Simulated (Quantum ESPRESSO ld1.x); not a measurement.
The numbers below are computed, except where a source is named.
The neptunium ion Np35+, configuration [Kr] 4d10 4f12.

Code: ld1.x of Quantum ESPRESSO 7.5. Model: Dirac Kohn-Sham, LDA (Slater exchange, Perdew-Zunger correlation), spin-unpolarised, spherical densities, point nucleus; open shells are shared between the two j in proportion to 2j + 1.

Energy parts (eV):
part                    energy
total                  -768590
kinetic                 951665
electron-nucleus      -1923636
Hartree                 215019
exchange-correlation    -11638

Orbitals (lengths in bohr, moments of r in powers of bohr; <r^-3> diverges for s and p1/2; r(max) is where P^2 peaks):
orbital     occ.  eigenvalue (eV)      <r^2>  <1/r>  r(max)  <r^-3>
1s1/2          2          -120035  0.0002536  125.4  0.0079       -
2s1/2          2         -23453.6   0.003729  31.78   0.048       -
2p1/2          2         -22668.5   0.002564  31.65   0.035       -
2p3/2          4         -18626.4   0.003726  23.08   0.043   36770
3s1/2          2         -6781.83    0.02405  11.56   0.135       -
3p1/2          2         -6426.17    0.02157  11.45   0.124       -
3p3/2          4         -5487.53    0.02762  9.184   0.142    9212
3d3/2          4         -4928.76    0.02065  9.089   0.109    1644
3d5/2          6         -4738.89    0.02225  8.637   0.114    1257
4s1/2          2         -2528.59     0.1080  5.049   0.297       -
4p1/2          2         -2367.56     0.1070  4.943   0.293       -
4p3/2          4         -2109.37     0.1314  4.168   0.325    2584
4d3/2          4         -1854.27     0.1275  4.013   0.312   440.9
4d5/2          6         -1805.43     0.1347  3.858   0.322   329.7
4f5/2    5.14286         -1473.31     0.1195  3.637   0.268   85.13
4f7/2    6.85714         -1459.70     0.1226  3.580   0.272   79.85

The highest occupied level is 4f7/2 at -1459.7 eV. Summed over all electrons, <r^2> = 4.175 bohr^2, which gives a Langevin (diamagnetic) susceptibility term of -3.31 x 10^-6 cm^3/mol. For comparison, the ionisation energy in NIST's Atomic Spectra Database is 1430 eV (theoretical). In exact Kohn-Sham theory the highest level is minus the ionisation energy; the functional's error, spin-orbit coupling or QED terms that a run lacks, the filling of open shells and the uncertainty of a tabulated value can all part the two.

Beside tabulated values, note that spin-unpolarised runs miss the spin-polarisation part of the exchange energy of open shells.

The calculation behind this needed 1.2 s of wall time on one thread (processor not recorded).
